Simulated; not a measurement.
Calculated with an electronic-structure code (gas phase, PBE0-D4/def2-TZVP geometries, no zero-point term in ΔE). CCSD(T)/CBS is the MP2 limit (def2-TZVPP, def2-QZVPP) plus CCSD(T) − MP2 in def2-TZVPP, frozen cores. DFT in def2-TZVPP. def2 core potentials past Kr. For In outer-core shells are correlated without core-valence functions, which leaves a few kJ/mol of doubt a bond. One conformer a species, not always the lowest.

`C[O][InH][O]C` + `C#CCC#N` → `C[O][InH][C]#N` + `C#CCOC`  (formal exchange of groups at the In–O bond)

| level | ΔE (kJ/mol) |
| --- | --- |
| LDA (SPW92) | 42.2 |
| r2SCANh-D4 | 38.6 |
| r2SCAN0 | 36.2 |
| SCS-MP2/def2-TZVPP | 34.4 |

(1) What does CCSD(T)/CBS give? (An estimate is asked.)

(2) What do rigid-rotor, harmonic-oscillator terms from PBE0-D4/def2-TZVP frequencies (298.15 K, 1 bar) make of the CCSD(T)/CBS value? (Best estimate.)

Largest T1 diagnostic among the species: 0.017.

## Answers

(1) The calculation gave: +39.2 kJ/mol. The listed levels differ from it by 3.0, -0.6, -3.0, -4.8 kJ/mol.

(2) Computed: ΔZPE = +1.9 kJ/mol, ΔH = +40.2 kJ/mol, ΔS = -20 J/(mol·K), ΔG = +46.1 kJ/mol. Modes under 50 cm⁻¹ make the entropy rough.

From BLYP to BHLYP (50 % exact exchange), in def2-TZVPP and without D4, ΔE moves by −9.4 kJ/mol. Leaving LDA and LC-ωPBE aside and taking each functional with its dispersion term where it has one, the values, not all of them listed here, spread over 11.8 kJ/mol, from ωB97M-V to BLYP-D4.

CCSD(T)/CBS has its own doubt, a few kJ/mol and more with outer-core shells, so smaller differences from it don't rank the levels.

Wall-clock times of runs on species here (8 to 12 atoms): BLYP-D4/def2-TZVPP single point (4 runs), 1.5 to 2.8 s each; r2SCANh-D4/def2-TZVPP single point (4 runs), 2.4 to 5.5 s each; MP2/def2-QZVPP single point (4 runs), 13 to 32 s each; PBE0-D4/def2-TZVP vibrational analysis (4 runs), 65 s to 3.9 min each. They ran on 2 to 4 threads of Arm Neoverse V1 or Arm Neoverse V2 (where recorded). Some hosts were shared, and the program was a development build.
